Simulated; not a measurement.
## Ligand exchange: InH2Cl + CHBr2I → InH2I + CHBr2Cl

Species: InH2Cl `[Cl][InH2]`, singlet; CHBr2I `BrC(Br)I`, singlet; InH2I `[InH2][I]`, singlet; CHBr2Cl `ClC(Br)Br`, singlet. The partners trade Cl for I: In–Cl and C–I bonds give way to In–I and C–Cl.

Shapes, held fixed at every level: PBE0-D4/def2-TZVP. Programs: an electronic-structure code. The zero-point and thermal change to 298 K, harmonic and unscaled (PBE0-D4/def2-TZVP), is +1.0 kJ/mol.

```tsv
level	kind	ΔH(298 K) (kJ/mol)	less CCSD(T)/def2-TZVPP	core time (sum over the molecules)
PBE-D4/def2-TZVPP	GGA	-12.1	-5.2	21 s
PBE0-D4/def2-TZVPP	global hybrid	-15.4	-8.5	27 s
r2SCAN0-D4/def2-TZVPP	global hybrid	-16.6	-9.7	49 s
wB97M-V/def2-TZVPP	range-separated hybrid	-12.1	-5.2	1.7 min
wB97X-V/def2-TZVPP	range-separated hybrid	-12.1	-5.2	69 s
CCSD(T)/def2-SVP	coupled cluster or CI	-19.7	-12.8	29 s
CCSD(T)/def2-TZVPP	coupled cluster or CI	-6.9	0.0	4.5 min
```

The highest level, CCSD(T)/def2-TZVPP, gives ΔH(298 K) = -6.9 kJ/mol; the levels span -19.7 to -6.9. The column of differences is taken from that level and isn't an error. No measured value is set beside it here. For atoms past krypton def2 sets carry core potentials with scalar relativity. Relativity is left out for Br. Outer-core shells of Br, I, In are correlated, in sets that cover them unevenly. CCSD(T)/def2-TZVPP lies outside the range of all other levels here, so it shouldn't be taken on trust. Core time is wall time times threads, on shared x86 and Arm servers, and rough.

Timing: 32 timed runs behind this (inputs of 4 to 5 atoms) took 0.4 to 51 s of wall time each (median 3.3 s), on 2 to 4 threads of Arm Neoverse V1 or Arm Neoverse V2 (where recorded). Of these: PBE-D4/def2-TZVPP single point (4 runs), 0.7 to 1.9 s each; PBE0-D4/def2-TZVP vibrational analysis (4 runs), 5.5 to 51 s each. Each time covers all that its run computed. Some hosts were shared, so the times are rough. The program was a development build.
